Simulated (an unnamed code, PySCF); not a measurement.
System: TeCl, charge 1, multiplicity 1. SMILES: Cl[Te+]
Coordinates optimised at B3LYP-D3(BJ)/def2-TZVP (unnamed code):
```xyz
2

Te     0.0000     0.0000    -0.5524
Cl     0.0000     0.0000     1.6897
```
Charge +1, spin multiplicity 1.

Property: vertical triplet-singlet gap (E(triplet) - E(singlet); each state is the SCF solution reached for its spin; for the singlet the Hartree-Fock reference is unstable and T1 is 0.024), in kJ/mol. Frozen core in correlated methods unless marked; unrestricted references for open shells; no spin-orbit coupling. Frozen are the shells of the preceding noble gas and the d and f shells that filled before the atom's block. Elements after Kr use the def2 effective core potentials (scalar-relativistic). Basis-set limits of correlation are two-point, X^-3; Hartree-Fock from the larger set.

```
level                                 program  vertical triplet-singlet gap (kJ/mol)  minus last row
------------------------------------  -------  -------------------------------------  --------------
M06-2X/def2-TZVPD                       PySCF                                 -142.0           -45.5
wB97X-V/def2-TZVPD                    unnamed                                 -103.5            -7.0
MP2/def2-SVPD                         unnamed                                 -130.1           -33.6
MP2/def2-QZVPPD                       unnamed                                 -115.2           -18.7
MP2/CBS(def2-TZVPPD,def2-QZVPPD)      unnamed                                 -111.6           -15.1
CCSD(T)/def2-SVPD                     unnamed                                 -112.0           -15.5
CCSD(T)/CBS(def2-TZVPPD,def2-QZVPPD)  unnamed                                  -96.5             0.0
```
